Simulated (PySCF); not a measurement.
An unknown is described by computed data only.

Formula: C6H8Si.

| Item | Value |
| --- | --- |
| 13C NMR | chemical shifts (computed TMS as zero) by class: 131.0 (2 C), 124.4 (1 C), 123.2 (2 C), 123.0 (1 C) ppm [GIAO KT2/pcSseg-1] |
| Dipole | 0.89 D [CAM-B3LYP/def2-SVPD] |
| Triplet | lowest triplet excitation (Tamm–Dancoff): 4.01 eV [TDA CAM-B3LYP/def2-SVPD] |
| Rotational structure | rotational constants A, B, C: 5.354, 1.491, 1.182 GHz [PBE0-D3(BJ)/def2-SVP] |
| UV, first state | lowest singlet excitation: 5.36 eV (231 nm, f = 0.003) [TDDFT CAM-B3LYP/def2-SVPD] |
| Polarisability | 96.1 au [CAM-B3LYP/def2-SVPD] |
| NMR, other nuclei | isotropic shieldings of nuclei other than C and H, by class: 428 (1 Si) ppm [GIAO KT2/pcSseg-1] |
| XPS | Si2p3/2 106.6, C1s 289.9, C1s 290.2 (×2), C1s 290.3 (×2), C1s 290.3, Si1s 1846.3 eV [ΔSCF SCAN, pcX-2 on the ionised atom, pcseg-1 elsewhere, spin-free X2C, 2p3/2 from a spin–orbit splitting computed afterwards within the 2p shell] |
| UV, strongest line | among the 10 lowest singlet transitions: S4 at 6.91 eV (179 nm, f = 0.787) [TDDFT CAM-B3LYP/def2-SVPD] |

Electronic properties: PySCF, gas phase, density fitting. Levels stand in brackets. Geometry: PBE0-D3(BJ)/def2-SVP; no solvent, vibrations or thermal averaging. Each NMR value is the plain mean over a class of atoms that symmetry, rotation or inversion makes alike.

Question: Give a SMILES that accounts for the data.

Answer: Numbering: `[SiH3:1][c:2]1[cH:3][cH:4][cH:5][cH:6][cH:7]1`. Its formula, C6H8Si, gives 4 degrees of unsaturation: 1 ring and 3 π bonds in the structure found (Kekulé form). 6 carbons fall into 4 classes; from least to most shielded: aromatic CH carbon [C3/C7] (131.0 ppm, 2 C), aromatic CH carbon [C5] (124.4 ppm), aromatic CH carbon [C4/C6] (123.2 ppm, 2 C), substituted aromatic carbon [C2] (123.0 ppm). The other shieldings belong to: 428 ppm, SiH3 silicon [Si1]. The core levels belong to: Si2p3/2 106.6 eV, SiH3 silicon [Si1]; C1s 289.9 eV, substituted aromatic carbon [C2]; C1s 290.2 eV, aromatic CH carbon [C3/C7]; C1s 290.3 eV, aromatic CH carbon [C4/C6]; C1s 290.3 eV, aromatic CH carbon [C5]; Si1s 1846.3 eV, SiH3 silicon [Si1]. One atom of each topological class was ionised and stands for its class. The hole state at 289.9 eV has ⟨S²⟩ = 0.84 against 0.75, so that value is less sure. The hole state at 290.2 eV has ⟨S²⟩ = 0.83 against 0.75, so that value is less sure. The hole state at 290.3 eV has ⟨S²⟩ = 0.84 against 0.75, so that value is less sure. The hole state at 290.3 eV has ⟨S²⟩ = 0.83 against 0.75, so that value is less sure. The optimised geometry has point group Cs and is an asymmetric top. Structure: phenylsilane, `[SiH3]C1=CC=CC=C1`. Computed isomers that give other values at the same levels: `C#C[SiH]1CC=CC1` (rotational constant A: 4.331 GHz; this holds for the one conformer computed); `C#C[Si](C)(C)C#C` (rotational constant A: 2.313 GHz; this holds for the one conformer computed). The assignments are read from this structure; whether some other isomer fits the data as well wasn't checked.

Cost: 6 timed runs behind this (inputs of 15 atoms) needed 44 s to 3.3 min of wall time each (median 96 s), on one thread of AMD EPYC (where recorded). Among them: KT2/pcSseg-1 NMR shielding, 44 s; PBE0-D3(BJ)/def2-SVP geometry optimisation (3 runs), 54 s to 2.2 min each; TDDFT CAM-B3LYP/def2-SVPD, 3.3 min. This isn't a like-for-like benchmark. Some hosts were shared with other jobs, which can slow a run.
